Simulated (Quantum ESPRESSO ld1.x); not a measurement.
Np XIII, 81 electrons, occupied as [Hg] 6p1 (the NIST ground configuration). Method: Dirac Kohn-Sham, LDA (Slater exchange, Perdew-Zunger correlation), spin-unpolarised, spherical densities, point nucleus; open shells are shared between the two j in proportion to 2j + 1; computed with ld1.x of Quantum ESPRESSO 7.5.

Spin-orbit splittings of the eigenvalues, e(l+1/2) - e(l-1/2), with zeta = 2 splitting/(2l+1) and mean radii in bohr:

shell  occ.  splitting (eV)  zeta (eV)  <r> j=l-1/2  <r> j=l+1/2
2p        6            4038       2692      0.04495      0.05532
3p        6           933.1      622.1       0.1360       0.1546
3d       10           188.2      75.27       0.1332       0.1387
4p        6           245.3      163.5       0.3125       0.3493
4d       10           44.98      17.99       0.3454       0.3563
4f       14           11.87      3.391       0.3439       0.3493
5p        6           60.84      40.56       0.6717       0.7461
5d       10           9.520      3.808       0.8175       0.8409
6p        1           16.72      11.15        1.349        1.468

Run time: the run behind this needed 1.1 s (wall time) on one thread (processor not recorded).
